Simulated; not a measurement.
Task: The table gives one normalised radial function P(r) = r R(r) (large component) of U62+ in [Ar] 3d10 4s2 (r in bohr). Method: Dirac Kohn-Sham, exchange-only PBE, spin-unpolarised, spherical densities, finite nucleus; Fermi nuclear charge, rms radius 5.8571 fm; computed with a radial shooting solver on a logarithmic mesh with Libxc functionals.

| r | P |
|---|---|
| 0.0008769 | 0.5252 |
| 0.0009808 | 0.5642 |
| 0.001106 | 0.6081 |
| 0.001247 | 0.6541 |
| 0.001395 | 0.6987 |
| 0.001572 | 0.7481 |
| 0.001773 | 0.7985 |
| 0.001999 | 0.8495 |
| 0.002236 | 0.8969 |
| 0.002521 | 0.9466 |
| 0.002842 | 0.9940 |
| 0.003179 | 1.0348 |
| 0.003585 | 1.0732 |
| 0.004042 | 1.1040 |
| 0.004521 | 1.1238 |
| 0.005097 | 1.1326 |
| 0.005747 | 1.1257 |
| 0.006428 | 1.1020 |
| 0.007247 | 1.0546 |
| 0.008171 | 0.9808 |
| 0.00914 | 0.8850 |
| 0.01031 | 0.7506 |
| 0.01162 | 0.5810 |
| 0.013 | 0.3903 |
| 0.01465 | 0.1520 |
| 0.01652 | -0.1178 |
| 0.01848 | -0.3919 |
| 0.02083 | -0.6991 |
| 0.02349 | -1.0051 |
| 0.02649 | -1.2895 |
| 0.02963 | -1.5139 |
| 0.0334 | -1.6838 |
| 0.03766 | -1.7522 |
| 0.04212 | -1.7007 |
| 0.0475 | -1.5020 |
| 0.05355 | -1.1452 |
| 0.0599 | -0.6747 |
| 0.06753 | -0.0473 |
| 0.07614 | 0.6618 |
| 0.08517 | 1.3397 |
| 0.09603 | 2.0095 |
| 0.1083 | 2.5437 |
| 0.1211 | 2.8613 |
| 0.1365 | 2.9706 |
| 0.154 | 2.8389 |
| 0.1722 | 2.5311 |
| 0.1942 | 2.0686 |
| 0.2189 | 1.5522 |
| 0.2448 | 1.0933 |
| 0.2761 | 0.6823 |
| 0.3113 | 0.3819 |
| 0.3509 | 0.1894 |
| 0.3925 | 0.0872 |
| 0.4426 | 0.0329 |
| 0.499 | 0.0105 |
| 0.5582 | 0.0031 |
| 0.6293 | 0.0007 |
| 0.7096 | 0.0001 |
| 0.7936 | 0.0000 |
| 0.8948 | 0.0000 |

Which n and l does it have? It may be an empty orbital.

Result: n = 3, l = 0: the number of nodes gives n - l - 1 = 2, the rise at small r points to l (this Dirac orbital starts outside the nucleus as r^gamma with gamma = sqrt((l + 1)^2 - (Z/c)^2) = 0.74; the j = 1/2 orbital of l + 1 starts with the same power, but with a smaller coefficient, and then steepens), and the extent must fit the shell. The curve is that of 3s1/2. 3s1/2: eigenvalue -9046.2 eV, 2 radial nodes at r = 0.0157, 0.0681 bohr, <r> = 0.144 bohr, 90 % of the charge inside 0.213 bohr.

Timing: the calculation behind this took 0.07 s (wall time) on one thread (processor not recorded).
